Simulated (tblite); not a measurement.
Parent: `[CH2:1]=[CH:2][SiH2:3][O:4][C:5]([CH3:6])=[S:7]` with C1–C2–Si3–O4 179°, C2–Si3–O4–C5 180°, Si3–O4–C5–C6 180°, C4H8OSSi.

Computed geometry: GFN2-xTB, gas phase. One conformer each, not checked by frequencies here.

```
coordinate of the parent    value
                   C1=C2  1.323 Å
                  C2–Si3  1.875 Å
                  Si3–O4  1.664 Å
                   O4–C5  1.310 Å
                   C5–C6  1.493 Å
                   C5=S7  1.627 Å
               C1–C2–Si3   122.9°
               C2–Si3–O4    99.3°
               Si3–O4–C5   126.2°
                O4–C5–C6   115.0°
                O4–C5–S7   122.3°
                C6–C5–S7   122.8°
```

How does the shared frame change in `[CH2:1]=[C:2]([SiH2:3][O:4][C:5]([CH3:6])=[S:7])[S@@:8]([CH3:9])=[O:10]` with C1–C2–Si3–O4 -171°, C2–Si3–O4–C5 -179°, Si3–O4–C5–C6 -179°, C1–C2–S8–C9 -107°, C5H10O2S2Si? Atoms pair as C1 = C1, C2 = C2, Si3 = Si3, O4 = O4, C5 = C5, C6 = C6, S7 = S7 (parent first).

| parent | relative | value in the relative | change |
| --- | --- | --- | --- |
| C1=C2 | C1=C2 | 1.319 Å | -0.004 |
| C2–Si3 | C2–Si3 | 1.873 Å | -0.002 |
| Si3–O4 | Si3–O4 | 1.660 Å | -0.004 |
| O4–C5 | O4–C5 | 1.316 Å | +0.006 |
| C5–C6 | C5–C6 | 1.491 Å | -0.002 |
| C5=S7 | C5=S7 | 1.625 Å | -0.002 |
| C1–C2–Si3 | C1–C2–Si3 | 125.7° | +2.8 |
| C2–Si3–O4 | C2–Si3–O4 | 98.5° | -0.8 |
| Si3–O4–C5 | Si3–O4–C5 | 126.2° | 0.0 |
| O4–C5–C6 | O4–C5–C6 | 114.6° | -0.4 |
| O4–C5–S7 | O4–C5–S7 | 121.8° | -0.5 |
| C6–C5–S7 | C6–C5–S7 | 123.6° | +0.8 |

Of the parent's bonds, O4–C5 changes most (+0.006 Å). Bonds of the relative outside the shared frame: C2–S8 1.839, S8–C9 1.852, S8=O10 1.463 Å.

How does the shared frame change in `[CH2:1]=[C:2]([SiH2:3][O:4][C:5]([CH3:6])=[S:7])[S:8][CH3:9]` with C1–C2–Si3–O4 -14°, C2–Si3–O4–C5 77°, Si3–O4–C5–C6 180°, C1–C2–S8–C9 -3°, C5H10OS2Si? Atoms pair as C1 = C1, C2 = C2, Si3 = Si3, O4 = O4, C5 = C5, C6 = C6, S7 = S7 (parent first).

| parent | relative | value in the relative | change |
| --- | --- | --- | --- |
| C1=C2 | C1=C2 | 1.329 Å | +0.006 |
| C2–Si3 | C2–Si3 | 1.887 Å | +0.012 |
| Si3–O4 | Si3–O4 | 1.658 Å | -0.006 |
| O4–C5 | O4–C5 | 1.312 Å | +0.002 |
| C5–C6 | C5–C6 | 1.493 Å | 0.000 |
| C5=S7 | C5=S7 | 1.627 Å | 0.000 |
| C1–C2–Si3 | C1–C2–Si3 | 125.1° | +2.2 |
| C2–Si3–O4 | C2–Si3–O4 | 110.0° | +10.7 |
| Si3–O4–C5 | Si3–O4–C5 | 129.6° | +3.4 |
| O4–C5–C6 | O4–C5–C6 | 114.7° | -0.3 |
| O4–C5–S7 | O4–C5–S7 | 122.6° | +0.3 |
| C6–C5–S7 | C6–C5–S7 | 122.7° | -0.1 |

Of the parent's bonds, C2–Si3 changes most (+0.012 Å). Bonds of the relative outside the shared frame: C2–S8 1.765, S8–C9 1.819 Å.

Time and hardware: 3 timed runs behind this (GFN2-xTB geometry optimisation; inputs of 15 to 20 atoms) took 1.7 to 3.9 s of wall time each, on one thread of Arm Neoverse N1. The hosts were shared with other jobs.
